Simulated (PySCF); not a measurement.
**One molecule, a ladder of functionals, a line**

Molecule: `C=CC[Si@@H](F)Br`, C₃H₆BrFSi.

Geometry:
| atom | x (Å) | y (Å) | z (Å) |
| --- | --- | --- | --- |
| C1 | 1.994 | -0.180 | -0.534 |
| C2 | 0.990 | 0.518 | 0.002 |
| C3 | -0.109 | -0.057 | 0.837 |
| Si4 | -1.685 | -0.236 | -0.148 |
| F5 | -2.851 | -0.834 | 0.809 |
| Br6 | -2.347 | 1.759 | -0.852 |
| H7 | 2.748 | 0.302 | -1.161 |
| H8 | 2.105 | -1.255 | -0.359 |
| H9 | 0.922 | 1.592 | -0.207 |
| H10 | -0.332 | 0.575 | 1.713 |
| H11 | 0.154 | -1.063 | 1.209 |
| H12 | -1.554 | -1.136 | -1.319 |

GIAO shieldings (ppm, equivalent atoms averaged) in PySCF 2.14.0 with density-fitted response routines on the PBE0-D3(BJ)/def2-SVP geometry, basis pcSseg-1, gas phase, non-relativistic:

```csv
functional,exact exchange (%),σ(C3),σ(Si4),σ(F5),σ(Br6)
BLYP,0,142.5,301.0,302.8,2466.8
BP86,0,147.4,308.1,304.8,2482.0
PBE,0,147.6,308.7,302.9,2480.8
B3LYP,20,148.9,315.7,319.3,2525.3
mPW1PW91,25,154.5,326.5,324.9,2553.4
BHandHLYP,50,157.0,338.9,338.6,2600.4
HF,100,169.0,381.4,363.6,2712.0
```

Task: Fit each shielding as a line in the percentage of exact exchange.

Result: σ(C3) = 146.0 + 0.23 x (rms 2.0 ppm); σ(Si4) = 305.0 + 0.75 x (rms 3.4 ppm); σ(F5) = 305.5 + 0.61 x (rms 2.7 ppm); σ(Br6) = 2480.0 + 2.36 x (rms 7.7 ppm). The functionals also differ in their semilocal parts, which the line can't hold; Hartree–Fock has no correlation at all.

Task: What does the line predict for PBE0 (25 %), and what does the run give?

Result: σ(C3): 151.8 predicted, 155.1 computed; σ(Si4): 323.8 predicted, 327.3 computed; σ(F5): 320.8 predicted, 323.7 computed; σ(Br6): 2539.0 predicted, 2553.5 computed ppm.

Run times: 8 timed runs behind this (inputs of 12 atoms) needed 12 to 28 s of wall time each (median 19 s), on one thread of Arm Neoverse V1 or Arm Neoverse V2. Of these: HF/pcSseg-1 NMR shielding, 12 s; BHandHLYP/pcSseg-1 NMR shielding, 14 s; mPW1PW91/pcSseg-1 NMR shielding, 14 s; BP86/pcSseg-1 NMR shielding, 25 s; PBE/pcSseg-1 NMR shielding, 26 s; B3LYP/pcSseg-1 NMR shielding, 28 s. Each time covers all that its run computed. The hosts were shared with other jobs, which can slow a run.
